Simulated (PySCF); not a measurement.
Orbital gap (eV) of eight boron compounds: PBE beside M06-2X, computed with PySCF for isolated molecules in the bases named; differences from unrounded values. The eight are the first of their class met in an unordered collection, after screening for sound electronic states; none was chosen by its value. Each molecule has one DFT geometry for both levels.

| molecule | basis | M06-2X | PBE | difference |
|---|---|---|---|---|
| B(All)(F)(OH) (C3H6BFO), SMILES C(B(O)F)C=C | def2-TZVP | 9.54 | 5.29 | -4.25 |
| B(H)(Cl)2(MeCN) (C₂H₄BCl₂N), SMILES CC#N.ClBCl (of its parts, which are bonded in the computed structure), neutral, multiplicity 1 | def2-TZVP | 8.55 | [?] | [?] |
| C₂H₈BNO, SMILES CN(C)BO | def2-TZVP | 9.58 | 5.47 | -4.11 |
| CH₃BBr₂, SMILES CB(Br)Br | def2-TZVP | 8.68 | 4.46 | -4.23 |
| C₂H₅BClN, SMILES B(N)(C=C)Cl | def2-TZVP | 9.01 | 4.71 | -4.30 |
| B(F)(NHMe)(OMe) (C₂H₇BFNO), SMILES CNB(F)OC | def2-TZVP | 10.03 | 5.87 | -4.16 |
| B(H)(Cl)(NMe2) (C2H7BClN), SMILES B(Cl)N(C)C | def2-TZVP | 9.68 | [?] | [?] |
| C3H7BO, SMILES B(C)(C=C)O | def2-TZVP | 8.97 | [?] | [?] |

Task: Complete the blanks. (An estimate is asked for; the answer gives what the named calculation found.)

Result: 
- B(H)(Cl)(NMe2) (C2H7BClN), SMILES B(Cl)N(C)C, PBE: 5.41
- B(H)(Cl)(NMe2) (C2H7BClN), SMILES B(Cl)N(C)C, difference: -4.28
- B(H)(Cl)2(MeCN) (C₂H₄BCl₂N), SMILES CC#N.ClBCl (of its parts, which are bonded in the computed structure), neutral, multiplicity 1, PBE: 3.89
- B(H)(Cl)2(MeCN) (C₂H₄BCl₂N), SMILES CC#N.ClBCl (of its parts, which are bonded in the computed structure), neutral, multiplicity 1, difference: -4.66
- C3H7BO, SMILES B(C)(C=C)O, PBE: 4.73
- C3H7BO, SMILES B(C)(C=C)O, difference: -4.24

PBE lies below M06-2X in 8 and above it in 0 of the eight; the mean signed difference is -4.28 and the largest -4.66 eV.
